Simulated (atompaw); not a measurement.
## PBE PAW (atompaw) dataset for Au, scalar-relativistic all-electron reference.

```json
{
  "Element": "Au",
  "Generator": "atompaw 4.2.0.5",
  "Type": "PAW",
  "Functional": "PBE",
  "Relativity": "scalar-relativistic",
  "Frozen core": "[Kr] 4d10 4f14 5s2",
  "Valence charge": "17",
  "Reference configuration": "5p6 5d10 6s0 6p0 (charge +1)",
  "Partial waves": "6s (bound, empty): rc 1.90 bohr; 6s channel at 3.9 Ry: rc 1.90 bohr; 5p (bound): rc 1.75 bohr; 6p (bound, empty): rc 2.35 bohr; 5d (bound): rc 2.35 bohr; 5d channel at 0.8 Ry: rc 2.35 bohr",
  "Local potential": "bessel scheme, radius 2.15 bohr",
  "Core correction": "smooth core density matched at 1.40 bohr",
  "Augmentation charge": "sinc compensation charge, radius 2.10 bohr; PAW radius 2.35 bohr; waves and projectors: custom polynom2 7 10 vanderbiltortho"
}
```

All-electron outer shells of the reference configuration (PBE, scalar-relativistic, ld1.x):

```json
{"shell": "4f", "level (eV)": "-89.58", "outermost node (bohr)": "–", "outermost maximum (bohr)": "0.37"}
{"shell": "5p", "level (eV)": "-68.34", "outermost node (bohr)": "0.52", "outermost maximum (bohr)": "0.96"}
{"shell": "5d", "level (eV)": "-15.33", "outermost node (bohr)": "0.56", "outermost maximum (bohr)": "1.21"}
{"shell": "6s", "level (eV)": "-13.21", "outermost node (bohr)": "1.11", "outermost maximum (bohr)": "2.24"}
{"shell": "6p", "level (eV)": "-6.71", "outermost node (bohr)": "1.31", "outermost maximum (bohr)": "3.06"}
```

**Question.** Estimate the cutoffs (Ry, on a coarse ladder) from which the occupation-weighted sum of valence levels, in a spherical-Bessel basis at the reference potential, stays within 10 and 1 mRy of its value at 400 Ry.

**Answer.** 35 Ry and 100 Ry.

**Question.** Does the potential have ghost states?

**Answer.** Ghost state, extra bound levels that the all-electron valence spectrum of the same l lacks: s at -282.3 eV. A true bound ghost makes a file unfit for plane-wave use.

**Question.** Is the overlap operator S = 1 + Σ q|β⟩⟨β| positive definite (Bessel basis up to 400 Ry)?

**Answer.** Yes: its lowest eigenvalue is 0.10 (s channel).

The atompaw run behind this took 8.9 s of wall time on one thread (processor not recorded).
